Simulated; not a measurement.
A made-up structure of CH₂BClF (charge -1), closed shell:

```
6
angstrom
C -0.0307 0.6799 0.0287
B 0.1531 -0.4878 0.0343
F 1.3340 -1.1339 0.4900
Cl -1.2608 -1.3656 -0.6122
H 0.8085 1.1757 0.4109
H -1.0041 1.1318 -0.3517
```

It is relaxed with PBE-D4/def2-SVPD and then PBE0-D4/def2-TZVPD. Atoms count as bonded within 1.22 times the sum of their covalent radii (H–H: 0.88 Å). The end point is not checked to be a true minimum.

(1) Does its bonding change? (Judge from chemistry; the calculation decides.)

Results:

(1) By the calculation: No: no bond forms or breaks.

Where it ends: The first stage lowers the energy by 3.10 eV in 6 steps. It ends as CH₂BClF ([CH2][B]([F])[Cl]), total charge -1:
```xyz
6
angstrom
C -0.0091 0.8354 0.0472
B 0.1289 -0.5938 0.0177
F 1.2081 -1.3402 0.4245
Cl -1.2112 -1.7329 -0.6138
H 0.7849 1.4813 0.4198
H -0.9016 1.3502 -0.2955
```

Labels in which every atom is bracketed show which atoms are joined, not bond orders.

For scale, one of the runs: PBE0-D4/def2-TZVPD relaxation, 178 basis functions, launched by `dft run in.yaml --threads 2 --pin off --events-out ev --progress --plain --max-ram 4352MiB`. The run took about 18 s on 2 CPU threads of an Intel Xeon 6975P-C (shared host).
